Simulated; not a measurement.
One change: `CO[CH]1[CH2][AlH]1` becomes `F[CH]1[CH2][AlH]1`.

PBE0-D4/def2-TZVP geometries, multiplicity 1. Each molecule was computed in one conformer, which needn't be the lowest.

```tsv
property	`CO[CH]1[CH2][AlH]1`
HOMO–LUMO gap (B3LYP/def2-TZVPP) / eV	3.75
HOMO–LUMO gap (ωB97M-V/def2-TZVPP) / eV	7.86
size of the dipole moment (B3LYP/def2-TZVPP) / D	1.63
HOMO energy (B3LYP/def2-TZVPP) / eV	-5.39
size of the dipole moment (PBE/def2-TZVPP) / D	1.30
HOMO energy (PBE0/def2-TZVPP) / eV	-5.57
```

What does the change do to each property? (Estimate.)

Computed: 
```json
{"property": "HOMO–LUMO gap (B3LYP/def2-TZVPP) / eV", "`F[CH]1[CH2][AlH]1`": "4.22", "shift": "0.47"}
{"property": "HOMO–LUMO gap (ωB97M-V/def2-TZVPP) / eV", "`F[CH]1[CH2][AlH]1`": "8.40", "shift": "0.54"}
{"property": "size of the dipole moment (B3LYP/def2-TZVPP) / D", "`F[CH]1[CH2][AlH]1`": "2.57", "shift": "0.94"}
{"property": "HOMO energy (B3LYP/def2-TZVPP) / eV", "`F[CH]1[CH2][AlH]1`": "-6.07", "shift": "-0.68"}
{"property": "size of the dipole moment (PBE/def2-TZVPP) / D", "`F[CH]1[CH2][AlH]1`": "2.25", "shift": "0.95"}
{"property": "HOMO energy (PBE0/def2-TZVPP) / eV", "`F[CH]1[CH2][AlH]1`": "-6.25", "shift": "-0.68"}
```

With PBE0 the HOMO falls by 0.68 eV and the LUMO falls by 0.21 eV, so the gap widens by about 0.47 eV. PBE moves the HOMO by -0.63 eV and ωB97M-V by -0.71 eV. Dipoles are sizes alone; their direction can turn.

B3LYP here is the variant with VWN-RPA as its local correlation; programs differ in this.

Positive LUMOs are unbound, so they and the gaps depend on the basis.

Wall-clock times of runs on species here (8 to 12 atoms): PBE0-D4/def2-TZVPP single point (2 runs), 1.4 to 2.7 s each on 2 to 4 threads; wB97M-V/def2-TZVPP single point (2 runs), 4.2 to 8.5 s each on 2 to 4 threads; B97M-V/def2-TZVPP single point, 7 s on 2 threads; PBE0-D4/def2-TZVP relaxation (2 runs), 12 to 22 s each on 2 to 4 threads; PBE0-D4/def2-TZVP vibrational analysis, 85 s on 2 threads. They ran on AMD EPYC 7B13 or AMD EPYC 9R45. The hosts were shared, so the times are rough. The program was a development build.
